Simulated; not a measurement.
A set of 12 reactions (ligand exchange), with CCSD(T)/CBS values in kJ/mol:

| reaction | ΔE |
| --- | --- |
| `CC1=[C]([AlH2])N1` + `N[SiH2]CF` → `FC[SiH2][NH][AlH2]` + `CC1=CN1` | -72.5 |
| `BOB[SiH3]` + `CCN` → `CCN[SiH3]` + `BOB` | -69.8 |
| `N#C[SiH2][GaH2]` + `[OH][SbH2]` → `[GaH2][O][SbH2]` + `N#C[SiH3]` | -63.4 |
| `C=C[Si@@H](O)O[Si@@H](C)O` + `C[Si](O)(O)O` → `C[SiH](O)O[Si](C)(O)O` + `C=C[SiH](O)O` | 2.2 |
| `C[SiH]([SiH3])BN` + `[NH2][Al]([NH2])[F]` → `[NH2][Al]([F])[NH][SiH3]` + `C[SiH2]BN` | -51.1 |
| `BCBF` + `FC1N[SiH2]1` → `BN1[SiH2]C1F` + `CBF` | -118.3 |
| `B[SiH2]C(F)Cl` + `N[SiH3]` → `B[SiH2]N[SiH3]` + `FCCl` | -72.7 |
| `B[SiH]1[C@@H](F)[C@@H]1F` + `CCNC` → `BN(C)CC` + `F[C@H]1[SiH2][C@@H]1F` | -156.0 |
| `BN(C)CF` + `CSC=N` → `BN=CSC` + `CNCF` | 28.9 |
| `B[Si](F)(Cl)O[SiH3]` + `N=CCl` → `[SiH3]/N=C/Cl` + `B[Si](O)(F)Cl` | 58.2 |
| `O[SiH](O)Br` + `O[SiH](S)Cl` → `O[SiH](O)S[SiH](O)Cl` + HBr | 30.2 |
| `OCCBF` + `OCF` → `FBOCF` + `CCO` | -129.6 |

Calculated with an electronic-structure code (gas phase, PBE0-D4/def2-TZVP geometries, no zero-point term in ΔE). CBS: MP2 limit from def2 TZ/QZ plus the TZ coupled-cluster correction, frozen cores. This one scheme is used for every species. Functionals use def2-TZVPP. B3LYP here is the variant with VWN-RPA as its local correlation; programs differ in this. Elements past krypton have def2 core potentials. For Br, Ga, Sb outer-core shells are correlated without core-valence functions, which leaves a few kJ/mol of doubt a bond. Scalar relativity is left out up to krypton. One conformer a species, not always the lowest. Close contacts that the SMILES don't draw, and that count in the energies: Al···F 2.01 Å in `FC[SiH2][NH][AlH2]`.

Question: Give the mean, mean absolute and largest difference (level minus CCSD(T)/CBS, kJ/mol) for: PBE-D4, r2SCAN-D4, ωB97M-V, B2PLYP, PBE, r2SCAN, B3LYP, HF/def2-TZVPP, MP2/def2-TZVPP, CCSD/def2-TZVPP, CCSD(T)/def2-TZVPP, MP2/def2-QZVPP, SCS-MP2/def2-QZVPP, HF/CBS(def2). (An estimate is asked.)

Answer: Computed: 
```json
{"level": "PBE-D4", "mean": "5.7", "mean absolute": "12.1", "largest": "-20.4"}
{"level": "r2SCAN-D4", "mean": "1.4", "mean absolute": "5.6", "largest": "-16.1"}
{"level": "ωB97M-V", "mean": "-0.6", "mean absolute": "2.0", "largest": "-3.8"}
{"level": "B2PLYP", "mean": "-1.4", "mean absolute": "4.2", "largest": "11.0"}
{"level": "PBE", "mean": "6.8", "mean absolute": "12.8", "largest": "24.0"}
{"level": "r2SCAN", "mean": "1.7", "mean absolute": "5.9", "largest": "-16.1"}
{"level": "B3LYP", "mean": "1.0", "mean absolute": "6.3", "largest": "18.7"}
{"level": "HF/def2-TZVPP", "mean": "-2.7", "mean absolute": "10.2", "largest": "-19.3"}
{"level": "MP2/def2-TZVPP", "mean": "-3.8", "mean absolute": "4.3", "largest": "-10.5"}
{"level": "CCSD/def2-TZVPP", "mean": "-0.5", "mean absolute": "1.9", "largest": "-3.6"}
{"level": "CCSD(T)/def2-TZVPP", "mean": "-0.6", "mean absolute": "1.4", "largest": "-2.8"}
{"level": "MP2/def2-QZVPP", "mean": "-3.6", "mean absolute": "3.9", "largest": "-10.4"}
{"level": "SCS-MP2/def2-QZVPP", "mean": "-3.7", "mean absolute": "4.7", "largest": "-11.6"}
{"level": "HF/CBS(def2)", "mean": "-3.3", "mean absolute": "10.6", "largest": "-20.7"}
```

The largest T1 diagnostic in the set is 0.016, for `B[SiH]1[C@@H](F)[C@@H]1F` (customary mark 0.02).

CCSD(T)/CBS is a level of theory with its own doubt, and the functionals carry their triple-zeta basis error, so these figures describe this set and don't rank the functionals.

Wall times of runs on species here (2 to 18 atoms): PBE-D4/def2-TZVPP single point (48 runs), 0.55 to 14 s each on 2 to 4 threads, plus one NVIDIA H100 GPU for 3 of the runs; r2SCAN-D4/def2-TZVPP single point (48 runs), 1.1 to 15 s each on 2 to 4 threads, plus one NVIDIA H100 GPU for 3 of the runs; wB97M-V/def2-TZVPP single point (48 runs), 1.5 to 30 s each on 2 to 4 threads, plus one NVIDIA H100 GPU for 3 of the runs; MP2/def2-QZVPP single point (40 runs), 4.2 to 73 s each on 2 to 4 threads, plus one NVIDIA H100 GPU for 3 of the runs; PBE0-D4/def2-TZVP relaxation (47 runs), 2.5 s to 3.1 min each on 2 to 4 threads, plus one NVIDIA H100 GPU for 3 of the runs; PBE0-D4/def2-TZVP vibrational analysis (34 runs), 3.5 s to 17 min each on 2 to 4 threads. They ran on various AMD EPYC, Arm Neoverse and Intel Xeon processors (where recorded). Some hosts and some GPUs were shared, and the program was a development build.
